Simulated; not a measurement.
Consider the germylene formation by 1,1-elimination: `[CH3][Ge]([OH])([OH])[SiH3]` → `C[SiH3]` + `[OH][Ge][OH]`.

Gas-phase electronic energies from the program, PBE0-D4/def2-TZVP geometries. CCSD(T)/CBS is the MP2 limit (def2-TZVPP, def2-QZVPP) plus CCSD(T) − MP2 in def2-TZVPP, frozen cores. This one scheme is used for every species. Functionals use def2-TZVPP. For Ge outer-core shells are correlated without core-valence functions, which leaves a few kJ/mol of doubt a bond. Scalar relativity is left out up to krypton. Each species was taken in one conformer, which may not be the lowest.

```tsv
level	ΔE (kcal/mol)
r2SCAN-D4	13.9
SCS-MP2/def2-TZVPP	13.8
```

Problem. What does CCSD(T)/CBS give? (Best estimate.)

Solution. Computed: +12.7 kcal/mol. The listed levels differ from it by 1.2, 1.1 kcal/mol.

Largest T1 diagnostic among the species: 0.015.

The D4 term adds +3.9 kcal/mol with B3LYP and +2.2 kcal/mol with PBE0; it sums over pairs of atoms, weighted by their polarisabilities, and B3LYP, whose exchange is more repulsive, gets the larger term. In def2-TZVPP, CCSD(T) changes the Hartree–Fock value by +6.4 kcal/mol (the triples alone add +0.5 kcal/mol) and MP2 changes it by +7.4 kcal/mol.

B3LYP here is the variant with VWN-RPA as its local correlation; programs differ in this.

CCSD(T)/CBS has its own doubt, a few kJ/mol and more with outer-core shells, so smaller differences from it don't rank the levels.

Wall times of runs on species here (5 to 13 atoms): PBE0-D4/def2-TZVPP single point (3 runs), 0.7 to 2.8 s each on 2 to 4 threads, plus one NVIDIA H100 GPU for one of the runs; PBE0-D4/def2-TZVP vibrational analysis (2 runs), 18 to 34 s each on 2 to 4 threads. They ran on AMD EPYC 7R13 or Arm Neoverse V2 (where recorded). Some hosts and some GPUs were shared, and the program was a development build.
